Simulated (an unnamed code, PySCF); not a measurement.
Gas-phase reaction R1 → P1, each structure at its B3LYP-D3(BJ)/def2-TZVP stationary point, reached from a drawn start; harmonic modes at that level show minima.
R1, C4H5 (SMILES [CH]=CC=C) (charge 0, multiplicity 2):
```xyz
9

C     -1.860    -0.824    -0.267
C     -0.584    -0.529    -0.358
C      0.115     0.469     0.441
C      1.415     0.738     0.316
H     -2.562    -1.495    -0.734
H      0.025    -1.067    -1.092
H     -0.482     1.005     1.170
H      2.034     0.216    -0.405
H      1.899     1.487     0.928
```
P1, C4H5 (SMILES C#C[CH]C) (charge 0, multiplicity 2):
```json
[
 {"atom": "C", "x (Å)": "2.2538", "y (Å)": "0.3621", "z (Å)": "0.3433"},
 {"atom": "C", "x (Å)": "1.1336", "y (Å)": "-0.1116", "z (Å)": "0.2434"},
 {"atom": "C", "x (Å)": "-0.1272", "y (Å)": "-0.6304", "z (Å)": "0.1276"},
 {"atom": "C", "x (Å)": "-1.3147", "y (Å)": "0.1716", "z (Å)": "-0.2925"},
 {"atom": "H", "x (Å)": "3.2302", "y (Å)": "0.7695", "z (Å)": "0.4317"},
 {"atom": "H", "x (Å)": "-0.2703", "y (Å)": "-1.6814", "z (Å)": "0.3535"},
 {"atom": "H", "x (Å)": "-2.0904", "y (Å)": "0.1583", "z (Å)": "0.4807"},
 {"atom": "H", "x (Å)": "-1.7698", "y (Å)": "-0.2460", "z (Å)": "-1.1970"},
 {"atom": "H", "x (Å)": "-1.0452", "y (Å)": "1.2078", "z (Å)": "-0.4907"}
]
```

P less R. No zero-point or thermal terms; open shells are unrestricted. One arrangement of each flexible species, with no search for the lowest.

Correlated levels freeze the cores. CBS(a, b) extrapolates the correlation energy as X⁻³ and adds the Hartree–Fock energy of set b.

Codes used: the unnamed code with Gaussian orbitals; PySCF for the D3/D4 terms. No computed number here is a measurement.

PBE/def2-TZVPP gives -0.455 eV for the reaction energy.

Task: Where do these levels fall relative to PBE: PBE-D3(BJ)/def2-TZVPP, r2SCAN/def2-TZVPP, PBE0/def2-TZVPP, wB97M-V/def2-TZVPP, B2PLYP/def2-TZVPP, MP2/CBS(cc-pVTZ, cc-pVQZ), MP2/CBS(cc-pVTZ, cc-pVQZ) + ΔCCSD(T)/cc-pVTZ.

Result: PBE-D3(BJ)/def2-TZVPP 0.009; r2SCAN/def2-TZVPP 0.011; PBE0/def2-TZVPP 0.013; wB97M-V/def2-TZVPP -0.015; B2PLYP/def2-TZVPP -0.011; MP2/CBS(cc-pVTZ, cc-pVQZ) -0.337; MP2/CBS(cc-pVTZ, cc-pVQZ) + ΔCCSD(T)/cc-pVTZ 0.003 eV. 4 of 7 lie above PBE; the widest gap is to MP2/CBS(cc-pVTZ, cc-pVQZ).

Doubts at one or more of the structures used: a spin-contaminated determinant (MP2/CBS(cc-pVTZ, cc-pVQZ), MP2/CBS(cc-pVTZ, cc-pVQZ) + ΔCCSD(T)/cc-pVTZ).
